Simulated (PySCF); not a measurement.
Rows and methods have been separated. Pair them.

Compound: butyl vinyl ether, C6H12O.
SMILES: `C=COCCCC`

The closed-shell ground state was solved 3 times with PySCF (density fitting, gas phase), always in the pcSseg-2 basis (420 functions), with these functionals: B97-2, KT3 and wB97X-D. Geometry: PBE0-D3(BJ)/def2-TZVP, one conformer, isolated molecule.

| row | total energy (Eh) | HOMO (eV) | LUMO (eV) | dipole (D) |
| --- | --- | --- | --- | --- |
| P | -311.0764 | -8.54 | 2.33 | 1.11 |
| Q | -311.0646 | -6.42 | 0.67 | 1.11 |
| R | -316.0236 | -5.51 | -0.25 | 1.12 |

Question: Which functional belongs to which row?

Answer: P = wB97X-D, Q = B97-2, R = KT3. By rising HOMO–LUMO gap: KT3 (GGA) 5.26 eV; B97-2 (global hybrid, 21 % exact exchange) 7.09 eV; wB97X-D (range-separated hybrid) 10.87 eV. Total energies of different functionals aren't bounds to one another; each is stationary for its own functional.

Shape of the structure used: `[CH2:1]=[CH:2][O:3][CH2:4][CH2:5][CH2:6][CH3:7]`: C1–C2–O3–C4 0°, C2–O3–C4–C5 180°, O3–C4–C5–C6 179°, C4–C5–C6–C7 180°.

wB97X-D is run here without its empirical dispersion term; that term would change no orbital, density or response property at a fixed geometry.

Wall time of the runs with 19 atoms in the input: B97-2/pcSseg-2 NMR shielding, 2.9 min; KT3/pcSseg-2 NMR shielding, 3.6 min; wB97X-D/pcSseg-2 NMR shielding, 3.9 min. They ran on 2 threads of Intel Xeon at 2.5 GHz. The times give a sense of scale, and aren't a controlled comparison. The hosts were shared with other jobs, which can slow a run.
